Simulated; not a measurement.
Program: an electronic-structure code.

The input (input.yaml):

```yaml
crystal:
  periodic: [false, false, false]
  atoms:
    - { symbol: Ga, position_ang: [-0.020508, -0.277991, 0.328208] }
    - { symbol: O, position_ang: [-0.211397, -1.272872, 1.815886] }
    - { symbol: H, position_ang: [-1.151161, -1.333909, 2.080667] }
    - { symbol: Cl, position_ang: [1.956398, -0.165635, -0.550065] }
    - { symbol: Cl, position_ang: [-1.74696, 0.410067, -0.805404] }
    - { symbol: Si, position_ang: [0.633742, 2.962996, 1.036083] }
    - { symbol: H, position_ang: [2.003366, 3.182805, 1.591913] }
    - { symbol: H, position_ang: [0.622161, 3.042158, -0.451747] }
    - { symbol: H, position_ang: [-0.358099, 3.909898, 1.635705] }
    - { symbol: H, position_ang: [0.202059, 1.570883, 1.457852] }
basis:
  gaussian: { orbitals: def2-SVP }
hamiltonian:
  xc: blyp
  dispersion: d4
neb:
  order_check: false
  images: 7
  f_tol: 0.03
  max_iterations: 8
  final_atoms:
    - { symbol: Ga, position_ang: [0.2352054, 0.62761838, 0.0309035] }
    - { symbol: O, position_ang: [-0.04194201, -0.43884564, 1.92535652] }
    - { symbol: H, position_ang: [-0.95529268, -0.76303818, 1.73066478] }
    - { symbol: Cl, position_ang: [1.75246621, -0.64565411, -0.91532218] }
    - { symbol: Cl, position_ang: [-1.85349242, -0.01588223, -0.47421478] }
    - { symbol: Si, position_ang: [0.66043945, 2.91678748, 0.66916926] }
    - { symbol: H, position_ang: [1.72445771, 2.9603753, 1.73074479] }
    - { symbol: H, position_ang: [1.12127412, 3.72051932, -0.50973158] }
    - { symbol: H, position_ang: [-0.58654407, 3.53817812, 1.23151844] }
    - { symbol: H, position_ang: [-0.1269707, 0.12834155, 2.72000926] }
  initial_path: idpp
  relax_end_points: true
```

Run as:

```bash
$ dft run input.yaml --threads 4 --pin off --max-ram 5120MiB --backend cpu --events-out ev --progress --plain --runs-dir out
```

Problem. What does the program answer?

Solution. The program refused the input.

```
Error: invalid value for `basis.gaussian`: such a run doesn't read neb.relax_end_points; remove what it names
```

The BLYP-D4/def2-SVP path search behind this (10 atoms in its input) lasted 0.03 s of wall time on 4 threads of Arm Neoverse V1. The host was shared, and the program was a development build.
